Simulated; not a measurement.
```yaml
crystal:
  periodic: [false, false, false]
  atoms:
    - {symbol: W, position_ang: [0.545862, -0.017389, -1.129772]}
    - {symbol: S, position_ang: [0.385785, -0.001478, 1.467502]}
    - {symbol: C, position_ang: [-0.729296, -1.364598, 1.946094]}
    - {symbol: C, position_ang: [-0.669245, 1.412664, 1.933959]}
    - {symbol: H, position_ang: [-1.684188, -1.300825, 1.389915]}
    - {symbol: H, position_ang: [-0.907431, -1.327968, 3.038313]}
    - {symbol: H, position_ang: [-0.213595, -2.307257, 1.686340]}
    - {symbol: H, position_ang: [-1.625278, 1.386420, 1.376668]}
    - {symbol: H, position_ang: [-0.850238, 1.392153, 3.026132]}
    - {symbol: H, position_ang: [-0.112437, 2.329855, 1.668025]}
    - {symbol: C, position_ang: [0.670885, -0.032072, -3.132060]}
    - {symbol: O, position_ang: [0.731703, -0.040620, -4.296266]}
    - {symbol: C, position_ang: [2.609564, -0.038722, -0.996748]}
    - {symbol: O, position_ang: [3.769073, -0.049644, -0.938736]}
    - {symbol: C, position_ang: [-1.508462, 0.007480, -1.221635]}
    - {symbol: O, position_ang: [-2.672595, 0.023073, -1.250495]}
    - {symbol: C, position_ang: [0.583472, 2.043865, -1.151064]}
    - {symbol: O, position_ang: [0.607171, 3.206521, -1.167660]}
    - {symbol: C, position_ang: [0.536203, -2.079233, -1.123711]}
    - {symbol: O, position_ang: [0.533060, -3.242236, -1.124802]}
basis:
  gaussian: {orbitals: def2-TZVP}
total_charge: 1
magnetization: {spin_polarized: true, initial_magnetization: 1}
hamiltonian: {xc: pbe0, dispersion: d4}
scf: {omitted_lower_state_checks: [starts]}
output: {orbitals: {seedname: orbitals}}
```

```sh
$ dft run in.yaml --threads 4 --pin off --events-out ev --progress --plain --max-ram 6963MiB
```

Question: Does this run fit into the memory that it is given?

Answer: No. It has 485 basis functions, and the program plans for 8 GiB where 7 GiB are given.

Time and hardware: the PBE0-D4/def2-TZVP single point behind this (20 atoms in its input) lasted 12 s of wall time on 4 threads of Arm Neoverse V2. The host was shared, so the time is rough. The program was a development build.
